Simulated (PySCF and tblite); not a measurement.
Results of a calculation; reference values are marked as such.
System: GaH2(NMe2), with the starting minimum (Å):

```
 1 Ga    0.955    1.635   -0.001
 2 H     1.728    1.978   -1.317
 3 H     0.870    2.479    1.312
 4 N     0.032    0.061   -0.003
 5 C    -0.731   -0.410    1.123
 6 C     0.003   -0.837   -1.128
 7 H    -1.800   -0.551    0.867
 8 H    -0.679    0.304    1.959
 9 H    -0.359   -1.387    1.493
10 H     0.599   -0.440   -1.963
11 H     0.410   -1.835   -0.869
12 H    -1.029   -0.999   -1.499
```

The path came from a restrained scan, a climbing-image band and a saddle search at GFN2-xTB; energies are BHandHLYP/pcSseg-1 + D3(BJ)//PBE0-D3(BJ)/def2-SVP, thermal terms GFN2-xTB. Rate constants are transition-state-theory values, counting equivalent paths, without tunnelling. Programs: tblite and PySCF.

Spin–orbit effects of heavy atoms on shieldings are missing.

Problem. How high is the barrier to the rotation about the Ga1–N4 bond (torsion H–Ga1–N4–C5 from 180° to 360°, rising), through which structure does it pass, and what rate follows at 298 K?

Solution. The electronic barrier is 15.6 kcal/mol and ΔG‡(298 K) 14.9 kcal/mol, over a Cs saddle with an imaginary mode of 160i cm⁻¹ (GFN2-xTB). With 4 equivalent paths, k is 292 s⁻¹, a mean lifetime of the start of 3.4 ms against this motion.
